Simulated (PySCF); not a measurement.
SMILES C[Si](C)(C)[Be][O][SiH3] (GFN2-xTB optimised geometry):

```
19

Be    -1.313    -1.552    -2.597
Si    -1.914    -2.552    -4.433
C     -2.223    -4.437    -4.213
C     -0.641    -2.474    -5.872
C     -3.540    -1.926    -5.247
H     -2.516    -4.919    -5.142
H     -1.330    -4.939    -3.853
H     -3.011    -4.621    -3.489
H      0.312    -2.902    -5.574
H     -0.454    -1.448    -6.174
H     -0.980    -3.016    -6.751
H     -3.460    -0.880    -5.527
H     -4.379    -2.014    -4.563
H     -3.791    -2.485    -6.144
O     -0.915    -0.951    -1.392
Si    -0.455    -0.265     0.000
H     -1.008    -1.090     1.074
H     -1.009     1.090     0.000
H      1.009    -0.265     0.000
```

Method: B3LYP/def2-SVP in PySCF.

**Question.** What are the frontier orbital energies and the dipole moment?

**Answer.** HOMO-2 -7.79 eV, HOMO-1 -7.78 eV, HOMO -7.20 eV, LUMO -0.49 eV, LUMO+1 -0.47 eV; dipole moment 1.00 D.

On the same geometry PBE/def2-SVP run with PySCF 2.14.0 gives HOMO-2 -6.74 eV, HOMO-1 -6.74 eV, HOMO -6.25 eV, LUMO -1.10 eV, LUMO+1 -1.08 eV; dipole moment 0.86 D.

Meta-Löwdin charges at B3LYP/def2-SVP: Be1 1.09, Si2 0.30, C3 -0.52, C4 -0.52, C5 -0.52, H6 0.10, H7 0.10, H8 0.10, H9 0.10, H10 0.10, H11 0.10, H12 0.10, H13 0.10, H14 0.10, O15 -1.12, Si16 0.80, H17 -0.13, H18 -0.13, H19 -0.13.
